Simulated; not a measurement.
Reactions of CH₅F₂NSn (`[CH3][Sn]([NH2])([F])[F]`).

Gas-phase electronic energies from the program, PBE0-D4/def2-TZVP geometries. CBS: MP2 limit from def2 TZ/QZ plus the TZ coupled-cluster correction, frozen cores. This one scheme is used for every species. Functionals use def2-TZVPP. Elements past krypton have def2 core potentials. For Ga, I, Se, Sn outer-core shells are correlated without core-valence functions, which leaves a few kJ/mol of doubt a bond. Scalar relativity is left out up to krypton. One conformer a species, not always the lowest.

```tsv
reaction	ωB97M-V (eV)	PBE-D4 (eV)	PBE0-D4 (eV)
`[CH3][Sn]([NH2])([F])[F]` + `[SeH]C1=NC1` → `[NH2][Sn]([F])([F])[SeH]` + `CC1=NC1`	-0.95	-0.88	-0.96
`[CH3][Sn]([NH2])([F])[F]` + `CC(C)N[SiH3]` → `[CH3][Sn]([CH3])([F])[F]` + `CC(N)N[SiH3]`	0.23	0.20	0.21
`[CH3][Sn]([NH2])([F])[F]` → fluoromethane + `[NH2][Sn][F]`	1.11	0.97	1.11
`[CH3][Sn]([NH2])([F])[F]` + NH₃ → `[NH2][Sn]([NH2])([F])[F]` + CH₄	-0.11	-0.09	-0.09
`[CH3][Sn]([NH2])([F])[F]` + `[CH3][Al]([Cl])[I]` → `[CH3][Sn]([F])([F])[I]` + `[CH3][Al]([NH2])[Cl]`	-0.47	-0.47	-0.46
`[CH3][Sn]([NH2])([F])[F]` + H₂S → `[CH3][Sn]([F])([F])[SH]` + NH₃	-0.60	-0.65	-0.66
`[CH3][Sn]([NH2])([F])[F]` + H–F → `[NH2][Sn]([F])([F])[F]` + CH₄	-0.50	-0.48	-0.44
`[CH3][Sn]([NH2])([F])[F]` → `[F][Sn][F]` + CH₃NH₂	0.34	0.18	0.34
`[CH3][Sn]([NH2])([F])[F]` + CH₃OH → `C[O][Sn]([NH2])([F])[F]` + CH₄	-0.22	-0.22	-0.18
`[CH3][Sn]([NH2])([F])[F]` + `[OH][GaH][SeH]` → `[CH3][Sn]([NH2])([OH])[F]` + `[F][GaH][SeH]`	0.04	0.07	0.05
```

Task: Give the CCSD(T)/CBS values in the same order. (Best estimate.)

Result: Computed: -0.94, 0.26, 1.25, -0.10, -0.47, -0.60, -0.44, 0.46, -0.25, 0.06 eV.

Largest T1 diagnostic: 0.017, for `[F][Sn][F]`.

Wall times of runs on species here (2 to 16 atoms): PBE-D4/def2-TZVPP single point (26 runs), 0.2 to 4.2 s each on 2 to 4 threads; PBE0-D4/def2-TZVP vibrational analysis (25 runs), 1.2 s to 5.1 min each on 2 to 4 threads, plus one NVIDIA H100 GPU for one of the runs. They ran on various AMD EPYC, Arm Neoverse and Intel Xeon processors (where recorded). Some hosts and some GPUs were shared, and the program was a development build.
